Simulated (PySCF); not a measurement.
Input for PySCF:
```python
from pyscf import gto, scf, mp

mol = gto.M(
    atom='''
C    -1.159601    0.155552    0.084622
C     0.227238   -0.346757    0.192057
O     1.266786    0.045102   -0.234295
H    -1.538034    0.336691    1.088860
H    -1.772872   -0.622754   -0.365553
H    -1.229204    1.072478   -0.509017
''',
    basis='pc-2',
    charge=0,
    spin=1,
    verbose=4,
)

mf = scf.UHF(mol)
mf.kernel()

pt = mp.MP2(mf, frozen=3)
pt.kernel()
print('E(MP2) = %.10f' % pt.e_tot)
```

### Question
Estimate the number of basis functions that PySCF with MP2/pc-2 returns for this input.

### Answer
132

### Question
Give the nuclear repulsion energy at the level MP2/pc-2.

### Answer
63.0109 Eh

### Question
Predict the SCF-reference Mulliken (on the basis functions themselves) charges in atom order from MP2/pc-2.

### Answer
C1 0.11, C2 0.32, O3 -0.45, H4 0.00, H5 0.00, H6 0.01

These values belong to the state on which the SCF converged, which isn't shown to be the lowest.

### Question
Roughly what does it cost on one core?

### Answer
around 15 core-seconds (rough).
